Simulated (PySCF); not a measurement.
Input of a run (PBE0-D3(BJ)/def2-SVP geometry optimisation, gas phase (PySCF 2.14.0)), started from GFN2-xTB:
```
{"job": {"xc": "PBE0", "basis": "def2-SVP", "d3": "d3bj", "grid": 1, "maxiter": 30, "shake": 0.01, "kind": "geom"}, "charge": 0, "multiplicity": 1}
F      0.905450     1.206410    -0.928300
C      0.655110     0.382090     0.086200
Br     1.974740    -1.020600     0.067280
C     -0.699840    -0.237910    -0.055660
F     -0.874770    -0.946890    -1.181080
F     -0.985010    -1.048780     0.973950
F     -1.666580     0.703820    -0.043780
H      0.746030     0.942710     1.028930
```

Output (energies in Eh, forces in Eh/bohr):
```
step   0  E = -3048.90486007  max force = 0.054033
step   1  E = -3048.90482874  max force = 0.028298
step   2  E = -3048.90781789  max force = 0.007784
step   3  E = -3048.90836158  max force = 0.003702
step   4  E = -3048.90843162  max force = 0.001230
step   5  E = -3048.90843623  max force = 0.000304
optimisation converged
```

Task: Summarise the run.

Result: The energy falls by 9.4 kJ/mol over 6 energy and gradient evaluations, the largest force component goes from 0.0540 to 3.0e-04 Eh/bohr, and the atoms move by 0.039 Å rms after alignment. The bond that changes most is C2–C4 (sp3 C–F carbon to CF3 carbon), which lengthens by 0.033 Å. Bonds longer at the end by more than 0.005 Å: 2 of 7; shorter: 3. Among the angles that change most is F6–C4–F7, from 105.2° to 108.4°. The energy rose by more than 1e-6 Eh at step 1.

Task: What are the final bond lengths?

Result: F1–C2 1.342 Å, C2–Br3 1.928 Å, C2–C4 1.530 Å, C4–F5 1.323 Å, C4–F6 1.327 Å, C4–F7 1.332 Å, C2–H8 1.100 Å. Numbering counts from 1 in the input's order; the species is `F[C@H](Br)C(F)(F)F` (2-bromo-1,1,1,2-tetrafluoroethane).

The run used 121 basis functions and 41 SCF cycles in all.

PBE0-D3(BJ)/def2-SVP frequencies: not computed here.

Shape of the structure used: `[F:1][C@H:2]([Br:3])[C:4]([F:5])([F:6])[F:7]`: F1–C2–C4–F5 61°.

Timing: the PBE0-D3(BJ)/def2-SVP geometry optimisation behind this (8 atoms in its input) took 38 s of wall time on one thread of Arm Neoverse V1, with a peak memory of 0.5 GiB. The host was shared with other jobs.
